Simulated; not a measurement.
Reaction (substitution at a C–C bond): `[SiH3]C#CCBr` + H₂S → `[SiH3]C#CS` + `CBr`

Program: an electronic-structure code. Geometries: PBE0-D4/def2-TZVP. ΔE: electronic, gas phase. CCSD(T)/CBS adds triple-zeta CCSD(T) − MP2 to the extrapolated MP2 energy (def2 sets, frozen cores). This one scheme is used for every species. Functionals use def2-TZVPP. For Br outer-core shells are correlated without core-valence functions, which leaves a few kJ/mol of doubt a bond. Scalar relativity is left out up to krypton. Each species was taken in one conformer, which may not be the lowest.

```
             level  ΔE (kJ/mol)
           ωB97X-V          9.6
           ωB97M-V         10.4
              PBE0          5.8
SCS-MP2/def2-QZVPP         11.1
```

**Question.** What does CCSD(T)/CBS give? (Best estimate.)

**Answer.** Computed: +11.9 kJ/mol. The listed levels differ from it by -2.3, -1.5, -6.1, -0.8 kJ/mol.

Largest T1 diagnostic among the species: 0.013.

CCSD(T)/CBS has its own doubt, a few kJ/mol and more with outer-core shells, so smaller differences from it don't rank the levels.

Wall-clock times of runs on species here (3 to 10 atoms): PBE0-D4/def2-TZVPP single point (4 runs), 0.25 to 4.1 s each; PBE0-D4/def2-TZVP vibrational analysis (3 runs), 2.9 to 60 s each. They ran on 2 to 4 threads of Arm Neoverse V1 (where recorded). Some hosts were shared with other jobs. The program was a development build.
